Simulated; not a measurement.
The numbers below are computed, except where a source is named.
Problem. These are the eigenvalues of the occupied orbitals of an atom or ion with whole-number occupations (eV). Code: a radial shooting solver on a logarithmic mesh with Libxc functionals. Model: scalar-relativistic Kohn-Sham, PBE, spin-unpolarised, spherical densities, point nucleus.

| orbital | eigenvalue |
|---|---|
| 1s | -170814.0 |
| 2s | -34024.41 |
| 2p | -26224.64 |
| 3s | -9004.832 |
| 3p | -6912.472 |
| 3d | -5545.909 |
| 4s | -2512.442 |
| 4p | -1835.594 |
| 4d | -1314.884 |
| 4f | -812.9437 |
| 5s | -630.4631 |
| 5p | -409.1968 |
| 5d | -224.3394 |
| 6s | -117.0957 |
| 6p | -62.2945 |
| 5f | -54.9542 |
| 7s | -22.9073 |
| 6d | -21.5770 |

Which element is it, and in what charge state? The configuration may be excited.

Solution. Z = 107, bohrium, charge +2: Bh2+ in [Rn] 5f14 6d4 7s1. The list shows which subshells hold electrons but not how many an open one holds; the 1s level, -6277.3 hartree, gives Z - s = 112.0 by -(Z - s)^2/2, which with screening and relativity narrows Z to a few neighbours, and the depths of the outer levels then fix element, charge and occupations together.

Cost: the run behind this needed 0.23 s of wall time on one thread (processor not recorded).
